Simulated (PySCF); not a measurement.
Species: C₄HF₅.
Structure used (PBE0-D3(BJ)/def2-SVP), in Å, numbered top down from 1:
```
atom  x, y, z in Å
F1     2.9332    0.2019    0.6312
C2     1.8066    0.4416   -0.0160
C3     0.6536   -0.1319    0.3529
F4     0.5970   -0.9634    1.3854
C5    -0.5993    0.1093   -0.3412
F6    -0.5142    0.9273   -1.3927
C7    -1.8009   -0.3997   -0.0327
F8    -2.0300   -1.2032    0.9673
F9    -2.8784   -0.1322   -0.7175
H10    1.8826    1.1292   -0.8586
```

Jobs on this species (10 atoms, 70 electrons) with PySCF (density fitting). Hardware of each: Arm Neoverse V2, one thread, no GPU, shared host. The host was shared with other jobs, so the times are rough. Peak memory is the resident size of the whole Python process, interpreter and libraries included.

```csv
level and settings,work,basis functions,SCF cycles,wall time,peak memory
"delta-SCF UKS PBE0, pcX-2 on the ionised atom, pcseg-1 elsewhere, spin-free X2C","ΔSCF core ionisation, 9 holes",162,?,?,?
"delta-SCF UKS SCAN, def2-TZVP on the ionised atom, pcseg-1 elsewhere, spin-free X2C","ΔSCF core ionisation, 9 holes",148,?,?,?
"delta-SCF UKS SCAN, pcX-2 on the ionised atom, pcseg-1 elsewhere, non-relativistic","ΔSCF core ionisation, 9 holes",162,179,59 s,0.69 GiB
"delta-SCF UKS SCAN, pcX-1 on the ionised atom, pcseg-1 elsewhere, spin-free X2C","ΔSCF core ionisation, 9 holes",141,178,51 s,0.62 GiB
"delta-SCF UKS B3LYP, pcX-2 on the ionised atom, pcseg-1 elsewhere, spin-free X2C","ΔSCF core ionisation, 9 holes",162,159,95 s,0.71 GiB
"delta-SCF UKS SCAN, pcX-2 on the ionised atom, pcseg-1 elsewhere, spin-free X2C","ΔSCF core ionisation, 9 holes",162,179,63 s,0.58 GiB
"delta-SCF UKS PBE, pcX-2 on the ionised atom, pcseg-1 elsewhere, spin-free X2C","ΔSCF core ionisation, 9 holes",162,171,39 s,0.62 GiB
"PBE0-D3(BJ)/def2-SVP, grid level 1",geometry optimisation from a GFN2-xTB start shaken at random,131,65,61 s,0.54 GiB
```

Task: Fill in the missing figures.

Result: 
- delta-SCF UKS PBE0, pcX-2 on the ionised atom, pcseg-1 elsewhere, spin-free X2C; ΔSCF core ionisation, 9 holes: 94 s, 0.71 GiB, 158 SCF cycles
- delta-SCF UKS SCAN, def2-TZVP on the ionised atom, pcseg-1 elsewhere, spin-free X2C; ΔSCF core ionisation, 9 holes: 56 s, 0.62 GiB, 179 SCF cycles

Task: What do all jobs in the table cost together?

Result: About 8.6 min; the longest takes about 18 % of that, and about 2.4 times as long as the shortest.
